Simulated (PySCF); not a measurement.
Isomers of C8H18Si.

All values: PBE0/pcSseg-1 (PySCF) at GFN2-xTB geometries, gas phase, one conformer each.

Question: Rank by the lowest IAO charge on any atom, highest value first.
A. `[CH3:1][CH2:2][CH2:3][SiH:4]1[CH2:5][CH2:6][CH2:7][CH2:8][CH2:9]1` with C1–C2–C3–Si4 180°, C2–C3–Si4–C5 -179°, C3–Si4–C5–C6 76°, Si4–C5–C6–C7 57°, C5–C6–C7–C8 -69°, C6–C7–C8–C9 69°
B. `[CH3:1][CH2:2][C@@H:3]([CH3:4])[C@H:5]1[CH2:6][CH2:7][C@H:8]1[SiH3:9]` with C1–C2–C3–C4 63°, C2–C3–C5–C6 60°, C3–C5–C6–C7 141°, C5–C6–C7–C8 -17°, C6–C7–C8–Si9 -103°, C3–C5–C8–C7 -140°
C. `[CH2:1]=[CH:2][CH2:3][CH2:4][Si@@H:5]([CH3:6])[CH:7]([CH3:8])[CH3:9]` with C1–C2–C3–C4 120°, C2–C3–C4–Si5 176°, C3–C4–Si5–C6 58°, C4–Si5–C7–C8 -178°

Answer: B (-0.417 e), A (-0.541 e), C (-0.716 e).

Question: Rank by the lowest Hirshfeld charge on any atom, highest value first.
A. `[CH2:1]=[C:2]([CH3:3])[CH2:4][Si@H:5]([CH3:6])[CH:7]([CH3:8])[CH3:9]` with C1–C2–C4–Si5 -102°, C2–C4–Si5–C6 176°, C4–Si5–C7–C8 63°
B. `[CH3:1][CH2:2][CH2:3][SiH:4]1[CH2:5][CH2:6][CH2:7][CH2:8][CH2:9]1` with C1–C2–C3–Si4 180°, C2–C3–Si4–C5 -179°, C3–Si4–C5–C6 76°, Si4–C5–C6–C7 57°, C5–C6–C7–C8 -69°, C6–C7–C8–C9 69°
C. `[CH3:1][CH2:2][C@@H:3]([CH3:4])[C@H:5]1[CH2:6][CH2:7][C@H:8]1[SiH3:9]` with C1–C2–C3–C4 63°, C2–C3–C5–C6 60°, C3–C5–C6–C7 141°, C5–C6–C7–C8 -17°, C6–C7–C8–Si9 -103°, C3–C5–C8–C7 -140°

Answer: C (-0.120 e), B (-0.164 e), A (-0.214 e).

Question: Rank by HOMO–LUMO gap, lowest first.
A. `[CH3:1][CH2:2][C@@H:3]([CH3:4])[C@H:5]1[CH2:6][CH2:7][C@H:8]1[SiH3:9]` with C1–C2–C3–C4 63°, C2–C3–C5–C6 60°, C3–C5–C6–C7 141°, C5–C6–C7–C8 -17°, C6–C7–C8–Si9 -103°, C3–C5–C8–C7 -140°
B. `[CH2:1]=[CH:2][CH2:3][CH2:4][Si@@H:5]([CH3:6])[CH:7]([CH3:8])[CH3:9]` with C1–C2–C3–C4 120°, C2–C3–C4–Si5 176°, C3–C4–Si5–C6 58°, C4–Si5–C7–C8 -178°
C. `[CH2:1]=[C:2]([CH3:3])[SiH2:4][CH2:5][C@@H:6]([CH3:7])[CH2:8][CH3:9]` with C1–C2–Si4–C5 110°, C2–Si4–C5–C6 -43°, Si4–C5–C6–C7 169°, C5–C6–C8–C9 164°
D. `[CH3:1][CH2:2][CH2:3][SiH:4]1[CH2:5][CH2:6][CH2:7][CH2:8][CH2:9]1` with C1–C2–C3–Si4 180°, C2–C3–Si4–C5 -179°, C3–Si4–C5–C6 76°, Si4–C5–C6–C7 57°, C5–C6–C7–C8 -69°, C6–C7–C8–C9 69°

Answer: C (7.42 eV), B (7.80 eV), D (8.72 eV), A (8.98 eV).

All values together:

```json
{"SMILES": "C=C(C)C[Si@H](C)C(C)C", "μ (D)": "0.44", "HOMO (eV)": "-6.73", "LUMO (eV)": "0.59", "lowest IAO charge (e)": "-0.715 (C)", "highest IAO charge (e)": "+0.901 (Si)", "lowest Hirshfeld charge (e)": "-0.214 (C)", "highest Hirshfeld charge (e)": "+0.373 (Si)"}
{"SMILES": "CC[C@@H](C)[C@H]1CC[C@H]1[SiH3]", "μ (D)": "0.85", "HOMO (eV)": "-7.93", "LUMO (eV)": "1.04", "lowest IAO charge (e)": "-0.417 (C)", "highest IAO charge (e)": "+0.573 (Si)", "lowest Hirshfeld charge (e)": "-0.120 (C)", "highest Hirshfeld charge (e)": "+0.301 (Si)"}
{"SMILES": "CCC[SiH]1CCCCC1", "μ (D)": "0.46", "HOMO (eV)": "-7.55", "LUMO (eV)": "1.17", "lowest IAO charge (e)": "-0.541 (C)", "highest IAO charge (e)": "+0.892 (Si)", "lowest Hirshfeld charge (e)": "-0.164 (C)", "highest Hirshfeld charge (e)": "+0.365 (Si)"}
{"SMILES": "C=CCC[Si@@H](C)C(C)C", "μ (D)": "0.51", "HOMO (eV)": "-7.29", "LUMO (eV)": "0.51", "lowest IAO charge (e)": "-0.716 (C)", "highest IAO charge (e)": "+0.901 (Si)", "lowest Hirshfeld charge (e)": "-0.215 (C)", "highest Hirshfeld charge (e)": "+0.371 (Si)"}
{"SMILES": "C=C(C)[SiH2]C[C@@H](C)CC", "μ (D)": "0.71", "HOMO (eV)": "-7.43", "LUMO (eV)": "0.00", "lowest IAO charge (e)": "-0.533 (C)", "highest IAO charge (e)": "+0.731 (Si)", "lowest Hirshfeld charge (e)": "-0.157 (C)", "highest Hirshfeld charge (e)": "+0.331 (Si)"}
```

Conformers: `[CH2:1]=[C:2]([CH3:3])[CH2:4][Si@H:5]([CH3:6])[CH:7]([CH3:8])[CH3:9]` with C1–C2–C4–Si5 -102°, C2–C4–Si5–C6 176°, C4–Si5–C7–C8 63°; `[CH3:1][CH2:2][C@@H:3]([CH3:4])[C@H:5]1[CH2:6][CH2:7][C@H:8]1[SiH3:9]` with C1–C2–C3–C4 63°, C2–C3–C5–C6 60°, C3–C5–C6–C7 141°, C5–C6–C7–C8 -17°, C6–C7–C8–Si9 -103°, C3–C5–C8–C7 -140°; `[CH3:1][CH2:2][CH2:3][SiH:4]1[CH2:5][CH2:6][CH2:7][CH2:8][CH2:9]1` with C1–C2–C3–Si4 180°, C2–C3–Si4–C5 -179°, C3–Si4–C5–C6 76°, Si4–C5–C6–C7 57°, C5–C6–C7–C8 -69°, C6–C7–C8–C9 69°; `[CH2:1]=[CH:2][CH2:3][CH2:4][Si@@H:5]([CH3:6])[CH:7]([CH3:8])[CH3:9]` with C1–C2–C3–C4 120°, C2–C3–C4–Si5 176°, C3–C4–Si5–C6 58°, C4–Si5–C7–C8 -178°; `[CH2:1]=[C:2]([CH3:3])[SiH2:4][CH2:5][C@@H:6]([CH3:7])[CH2:8][CH3:9]` with C1–C2–Si4–C5 110°, C2–Si4–C5–C6 -43°, Si4–C5–C6–C7 169°, C5–C6–C8–C9 164°.

Cost: 5 timed runs behind this (PBE0/pcSseg-1 NMR shielding; inputs of 27 atoms) took 56 s to 3.3 min of wall time each (median 2.2 min), on one thread of Arm Neoverse N1 or Intel Xeon at 2.5 GHz (where recorded). Some hosts were shared with other jobs.
